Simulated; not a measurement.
Results at the PBE0-D4/def2-TZVP geometry: LUMO energy (ωB97M-V/def2-TZVPP) -1.26 eV; HOMO energy (PBE0/def2-TZVPP) -6.21 eV; size of the dipole moment (ωB97M-V/def2-TZVPP) 0.87 D.

Task: Which molecule gave them?
A. `[SiH3]C([SiH3])=[Se]`
B. `F/C=[CH]\[GeH2][F]`
C. `BN[SiH2]C=C`
D. `C[SiH]1[SiH2][Se]1`

Result: A. The others give `F/C=[CH]\[GeH2][F]`: 1.56, -8.11, 2.03; `BN[SiH2]C=C`: 1.32, -8.17, 2.05; `C[SiH]1[SiH2][Se]1`: 1.42, -6.88, 2.17.

Wall-clock times of runs on species here: PBE0-D4/def2-TZVP vibrational analysis (2 runs), 59 s to 5 min each. They ran on 2 to 4 threads of AMD EPYC 7R13 (where recorded), plus one NVIDIA H100 GPU for one of the runs. Some shared hosts and GPUs; development build.
